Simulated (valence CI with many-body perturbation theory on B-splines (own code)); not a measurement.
**Level structure of Lr LXXXVIII**

Level of theory: valence CI with perturbative core correlation (CI+MBPT): six valence electrons over a frozen Dirac-Fock core [Ne], a basis of 9 s, 9 p, 8 d, 6 f, 3 g, 1 h functions for each j, with the one-electron correlation potential Σ1 (screened to all orders), the two-electron term Σ2, the three-electron term Σ3, Breit, model QED; selected single and double excitations, second order for the rest, scaled by the run's own slope (own B-spline code, finite nucleus).

The last digits are not significant, and no measured levels were compared; by estimate large intervals hold to a few tenths of a per cent, small ones and those within an open d or f shell to about a per cent. Among the levels kept, up to 1400 cm⁻¹ of a level comes from second order outside the variational space, and about a tenth of that is noise between levels of different J, which matters for small intervals.

Levels 1 to 45 of 54, with energies above the lowest level, (3s^2 3p1/2^2 3p3/2^2) J=2. "Leading %" is the weight of the configuration and term that name the level; weights of strongly mixed levels are sums over their largest components and can fall short, so below about 35 % the name and the second component can differ from the true leading terms, or belong to a minority configuration. In the jj column 3d3/2^4 stands for four electrons in 3d with j = 3/2. Lifetimes count E1, E2, E3, M1 and M2 decay at the calculated energies, and are blank where another channel may lead or the interval is too uncertain; long ones can be off by a factor of two.

```tsv
No.	Configuration	Term	J	E (× 10³ cm⁻¹)	Leading %	Lifetime	g	Leading jj
1	3s²3p⁴	³P	2	0.00	67		1.309	3s^2 3p1/2^2 3p3/2^2 (100 %)
2	3s²3p⁴	¹S	0	247.34	66	36.3 ms		3s^2 3p1/2^2 3p3/2^2 (100 %)
3	3s²3p³3d	³D°	2	2925.6	33	44.8 ps	1.033	3s^2 3p1/2^2 3p3/2 3d3/2 (100 %)
4	3s²3p³3d	³F°	3	3034.3	27	112 ps	1.048	3s^2 3p1/2^2 3p3/2 3d3/2 (100 %)
5	3s²3p³3d	³D°	1	3040.3	36	20.1 ps	1.055	3s^2 3p1/2^2 3p3/2 3d3/2 (100 %)
6	3s²3p³3d	³P°	0	3044.9	65	258 ms		3s^2 3p1/2^2 3p3/2 3d3/2 (100 %)
7	3s²3p³3d	³F°	4	5932.0	52	3.78 ns	1.227	3s^2 3p1/2^2 3p3/2 3d5/2 (100 %)
8	3s²3p²3d²	³F	2	5980.4	41	15.1 ps	0.759	3s^2 3p1/2^2 3d3/2^2 (100 %)
9	3s²3p³3d	³D°	2	6048.7	34	824 fs	1.197	3s^2 3p1/2^2 3p3/2 3d5/2 (100 %)
10	3s²3p³3d	³D°	3	6256.0	48	304 fs	1.205	3s^2 3p1/2^2 3p3/2 3d5/2 (100 %)
11	3s²3p²3d²	³P	0	6305.4	60	10.9 ps		3s^2 3p1/2^2 3d3/2^2 (100 %)
12	3s²3p³3d	³D°	1	6406.4	31	471 fs	1.061	3s^2 3p1/2^2 3p3/2 3d5/2 (100 %)
13	3s²3p²3d²	³F	3	9062.2	34	536 fs	1.057	3s^2 3p1/2^2 3d3/2 3d5/2 (100 %)
14	3s²3p²3d²	³P	2	9195.2	23	499 fs	1.146	3s^2 3p1/2^2 3d3/2 3d5/2 (100 %)
15	3s²3p²3d²	¹G	4	9237.0	27	490 fs	1.030	3s^2 3p1/2^2 3d3/2 3d5/2 (100 %)
16	3s²3p²3d²	³P	1	9273.1	38	477 fs	1.482	3s^2 3p1/2^2 3d3/2 3d5/2 (100 %)
17	3s²3p²3d²	³F	4	12244	34	273 fs	1.169	3s^2 3p1/2^2 3d5/2^2 (100 %)
18	3s²3p²3d²	³P	2	12370	23	247 fs	1.181	3s^2 3p1/2^2 3d5/2^2 (100 %)
19	3s²3p²3d²	³P	0	12689	62	227 fs		3s^2 3p1/2^2 3d5/2^2 (99 %)
20	3s²3p⁴	³P	1	14918	100	13.4 ps	1.477	3s^2 3p1/2 3p3/2^3 (100 %)
21	3s²3p⁴	¹D	2	15020	67	13.3 ps	1.133	3s^2 3p1/2 3p3/2^3 (99 %)
22	3s3p⁵	³P°	2	17478	80	66.1 fs	1.417	3s 3p1/2^2 3p3/2^3 (80 %)
23	3s²3p³3d	⁵D°	1	17610	32	174 fs	1.145	3s^2 3p1/2 3p3/2^2 3d3/2 (73 %)
24	3s²3p³3d	³F°	2	17709	41	6.33 ps	1.034	3s^2 3p1/2 3p3/2^2 3d3/2 (96 %)
25	3s²3p³3d	⁵D°	0	17728	55	10.8 ps		3s^2 3p1/2 3p3/2^2 3d3/2 (100 %)
26	3s²3p³3d	³G°	3	17794	38	1.05 ps	1.036	3s^2 3p1/2 3p3/2^2 3d3/2 (99 %)
27	3s²3p³3d	³D°	1	17811	27	88.8 fs	1.074	3s^2 3p1/2 3p3/2^2 3d3/2 (66 %)
28	3s²3p³3d	³G°	4	17863	50	66.6 ps	1.022	3s^2 3p1/2 3p3/2^2 3d3/2 (100 %)
29	3s²3p³3d	³F°	2	18059	69	301 fs	0.770	3s^2 3p1/2 3p3/2^2 3d3/2 (98 %)
30	3s²3p³3d	³D°	3	18244	32	17.4 fs	1.140	3s^2 3p1/2 3p3/2^2 3d3/2 (99 %)
31	3s²3p³3d	³D°	2	18382	31	10.5 fs	1.241	3s^2 3p1/2 3p3/2^2 3d3/2 (86 %)
32	3s²3p³3d	³P°	1	18469	26	13.1 fs	1.232	3s^2 3p1/2 3p3/2^2 3d3/2 (92 %)
33	3s²3p³3d	³D°	1	18653	24	6.43 fs	1.059	3s^2 3p1/2 3p3/2^2 3d3/2 (68 %)
34	3s3p⁴3d	⁵D	2	20226	30	160 fs	1.366	3s 3p1/2^2 3p3/2^2 3d3/2 (93 %)
35	3s3p⁴3d	⁵P	1	20270	36	116 fs	1.665	3s 3p1/2^2 3p3/2^2 3d3/2 (93 %)
36	3s3p⁴3d	⁵D	3	20347	28	103 fs	1.263	3s 3p1/2^2 3p3/2^2 3d3/2 (96 %)
37	3s3p⁴3d	³F	4	20393	37	101 fs	1.182	3s 3p1/2^2 3p3/2^2 3d3/2 (92 %)
38	3s3p⁴3d	³D	1	20550	14	75.9 fs	1.049	3s 3p1/2^2 3p3/2^2 3d3/2 (61 %)
39	3s²3p²3d²	⁵G	2	20586	20	213 fs	0.844	3s^2 3p1/2 3p3/2 3d3/2^2 (69 %)
40	3s²3p³3d	⁵D°	4	20668	54	18.9 ps	1.286	3s^2 3p1/2 3p3/2^2 3d5/2 (100 %)
41	3s²3p³3d	³D°	3	20674	53	15.5 ps	1.301	3s^2 3p1/2 3p3/2^2 3d5/2 (100 %)
42	3s3p⁴3d	³D	1	20682	31	160 fs	0.410	3s^2 3p1/2 3p3/2 3d3/2^2 (50 %)
43	3s3p⁴3d	³P	0	20694	54	65.7 fs		3s 3p1/2^2 3p3/2^2 3d3/2 (70 %)
44	3s²3p²3d²	³G	3	20696	18	69.2 fs	0.934	3s^2 3p1/2 3p3/2 3d3/2^2 (51 %)
45	3s3p⁴3d	³D	2	20793	28	59.6 fs	1.111	3s 3p1/2^2 3p3/2^2 3d3/2 (81 %)
```

The ionisation energy to 3s²3p³ ²P°3/2 of the next ion comes out as 13094 eV (NIST: 13090 ± 250 eV (theoretical)). All 54 levels together are meant to be complete up to 21161 × 10³ cm⁻¹.

The run behind this took 8.7 min of wall time on one thread of Intel Xeon at 2.3 GHz. The host was shared with other jobs, which can slow a run.
